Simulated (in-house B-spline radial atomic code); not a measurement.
# RPA and G0W0 on LDA exchange-only: Md IX (Md8+)

Configuration [Rn] 5f7, highest spin, mean-field start LDA exchange-only. Computed with an all-electron radial atomic-structure program (B-spline basis): all electrons, scalar-relativistic (spin-free one-electron X2C), finite nucleus, each spin shell either full or empty, empty states to l = 9 with an (l + 1/2)⁻⁴ tail; G0W0 by contour deformation at full frequency.

Without the two-electron picture change, the correlation of inner shells comes somewhat too large for so heavy an element.

Command:
```bash
python run_gw.py task.json out
```
Settings (radii: box in bohr, nucleus in fm):
```
Z                        101
electrons                93
configuration            [Rn] 5f7
hamiltonian              x2c
method                   lda,
lmax                     9
rms_radius               5.89206
spin_polarised           True
box_radius               7.7
intervals                65
```

Cost of the run: 11 s on 1 thread of Arm Neoverse V2, on a shared host.

Energies (hartree):

```csv
term,value
mean-field total,-35616.32659
Hartree-Fock functional on these orbitals,-35636.47564
direct second order,-10.03
second-order exchange,2.4741
SOSEX correction,2.3452
```

Q: What is the RPA correlation energy, and what remains with SOSEX?

A: RPA gives -8.9249 hartree (-2.61 eV per electron); RPA + SOSEX gives -6.5798, and the second-order doubles -7.556 hartree (no singles). RPA lacks exchange-type terms and so overcorrelates at short range.

Quasi-particle levels (eV):

```tsv
level	occupied	mean field	Σx - vxc	Σc	QP weight	G0W0
5f up	yes	-132.39	-14.28	?	?	?
```

G0W0 = mean field + (Σx - vxc) + Σc, with Σc (partial-wave tail included) taken at the quasi-particle energy. Only the outer levels were computed. Levels of low weight are left out.

Q: Where does G0W0 put 5f up?

A: At -146.48 eV, with Σc = 0.19 eV and a quasi-particle weight of 0.823. The tabulated removal energy is 143.9 ± 2.2 eV (NIST, tabulated theory); the calculation leaves out spin-orbit coupling, Breit and QED terms, and what these don't explain is the method's own error.
